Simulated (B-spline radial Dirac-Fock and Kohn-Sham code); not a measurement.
The computed values come from a radial atomic solver: Dirac-Fock orbitals of the configuration average with a finite nucleus.

**Question.** This computed X-ray form factor belongs to an atom or ion in its tabulated ground configuration. Which?

| sin θ/λ (Å⁻¹) | f₀ |
| --- | --- |
| 0.05 | 20.985 |
| 0.3 | 20.477 |
| 0.5 | 19.594 |
| 0.7 | 18.374 |
| 1 | 16.146 |
| 1.8 | 10.288 |
| 2.5 | 7.217 |
| 4 | 4.729 |
| 5 | 3.647 |

**Answer.** Nd³⁹⁺, with 21 electrons in [Ar] 3d3. f₀ tends to the number of electrons as s goes to zero, which the first rows give only roughly, and the rate of fall reflects the nuclear charge, 60.

**Question.** This computed X-ray form factor belongs to an atom or ion in its tabulated ground configuration. Which?

```
sin θ/λ (Å⁻¹)      f₀
         0.05  17.989
          0.2  17.827
         0.25  17.731
         0.35  17.479
          0.6  16.536
          0.7  16.055
          1.6  10.826
          2.5   7.227
            6   2.880
```

**Answer.** Pm⁴³⁺, with 18 electrons in [Ne] 3s2 3p6. f₀ tends to the number of electrons as s goes to zero, which the first rows give only roughly, and the rate of fall reflects the nuclear charge, 61.

**Question.** This computed X-ray form factor belongs to an atom or ion in its tabulated ground configuration. Which?

| sin θ/λ (Å⁻¹) | f₀ |
| --- | --- |
| 0.15 | 7.964 |
| 0.18 | 7.949 |
| 0.27 | 7.885 |
| 0.51 | 7.601 |
| 0.63 | 7.402 |
| 2.77 | 2.673 |
| 3.41 | 1.985 |
| 4.21 | 1.531 |
| 5.2 | 1.257 |

**Answer.** Se²⁶⁺, with 8 electrons in [He] 2s2 2p4. f₀ tends to the number of electrons as s goes to zero, which the first rows give only roughly, and the rate of fall reflects the nuclear charge, 34.

**Question.** This computed X-ray form factor belongs to an atom or ion in its tabulated ground configuration. Which?

```tsv
sin θ/λ (Å⁻¹)	f₀
0.06	11.998
0.07	11.998
0.11	11.995
0.13	11.992
0.28	11.965
0.34	11.948
0.49	11.893
0.6	11.841
2.27	10.102
```

**Answer.** Bk⁸⁵⁺, with 12 electrons in [Ne] 3s2. f₀ tends to the number of electrons as s goes to zero, which the first rows give only roughly, and the rate of fall reflects the nuclear charge, 97.

**Question.** This computed X-ray form factor belongs to an atom or ion in its tabulated ground configuration. Which?

```csv
sin θ/λ (Å⁻¹),f₀
0.06,30.941
0.29,29.670
0.45,27.986
0.57,26.446
0.72,24.350
0.91,21.655
2.28,8.615
3.61,5.063
4.55,4.066
```

**Answer.** Pm³⁰⁺, with 31 electrons in [Ar] 3d10 4s2 4p1. f₀ tends to the number of electrons as s goes to zero, which the first rows give only roughly, and the rate of fall reflects the nuclear charge, 61.
